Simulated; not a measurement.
Tm3+, 66 electrons, occupied as [Kr] 4d10 4f12 5s2 5p4 5d2 (not the ground configuration). Method: scalar-relativistic Kohn-Sham, exchange-only r2SCAN, spin-unpolarised, spherical densities, finite nucleus; meta-GGA in the generalised Kohn-Sham scheme; Fermi nuclear charge, rms radius 5.2256 fm; computed with a radial shooting solver on a logarithmic mesh with Libxc functionals.

Local quantities along the radius. ELF = 1/(1 + alpha^2) is the electron localisation function; alpha = (tau - tau_W)/tau_unif compares the Pauli kinetic energy density with that of the uniform gas; s = |grad rho|/(2 (3 pi^2)^(1/3) rho^(4/3)) is the reduced gradient; -r V(r) is the screened charge that the Kohn-Sham potential presents (atomic units); r v_xc is r times the local exchange-correlation potential (hartree bohr, multiplicative part alone). tau is taken from the large components.

r (bohr),ELF,alpha,s,-r V(r),r v_xc
0.001291,0.999,0.02460,0.7623,68.53,-0.1509
0.001736,0.999,0.02655,0.6772,68.35,-0.1799
0.002315,0.999,0.02973,0.6199,68.11,-0.2161
0.003088,0.999,0.03494,0.5840,67.80,-0.2612
0.004119,0.998,0.04363,0.5672,67.38,-0.3155
0.005494,0.997,0.05878,0.5687,66.83,-0.3787
0.007386,0.992,0.08826,0.5898,66.10,-0.4519
0.009851,0.979,0.1477,0.6300,65.18,-0.5303
0.01314,0.927,0.2816,0.6850,64.01,-0.6144
0.01752,0.740,0.5930,0.7254,62.49,-0.6487
0.02337,0.428,1.156,0.6604,60.50,-0.5706
0.03117,0.335,1.410,0.4333,58.26,-0.7042
0.04191,0.539,0.9253,0.2815,55.44,-0.8682
0.0559,0.733,0.6043,0.3376,52.15,-1.042
0.07456,0.668,0.7045,0.4628,48.22,-1.093
0.09945,0.380,1.277,0.4416,43.68,-1.018
0.1326,0.441,1.125,0.2243,38.85,-1.193
0.1783,0.719,0.6252,0.3056,33.61,-1.492
0.2378,0.588,0.8376,0.5371,28.13,-1.357
0.3172,0.242,1.770,0.3597,22.55,-1.046
0.4231,0.604,0.8103,0.1778,17.78,-1.607
0.5643,0.697,0.6588,0.4042,13.14,-1.661
0.7587,0.432,1.145,0.6103,9.334,-1.309
1.012,0.329,1.430,0.5645,6.936,-1.193
1.35,0.480,1.040,0.6510,5.434,-1.198
1.8,0.371,1.302,1.036,4.277,-0.8462
2.401,0.114,2.783,1.703,3.630,-0.5180
3.228,0.021,6.831,3.072,3.388,-0.3689
4.305,0.002,20.18,7.108,3.208,-0.2067
5.742,0.000,110.9,23.36,3.075,-0.07517

On this mesh the ELF has minima near r = 0.031, 0.11, 0.32, 0.88 bohr, which separate the shells, and maxima near 0.065 (0.74), 0.21 (0.72), 0.49 (0.71), 1.3 (0.48).

Cost: the run behind this needed 0.15 s of wall time on one thread of Arm Neoverse N1. The host was shared with other jobs, which can slow a run.
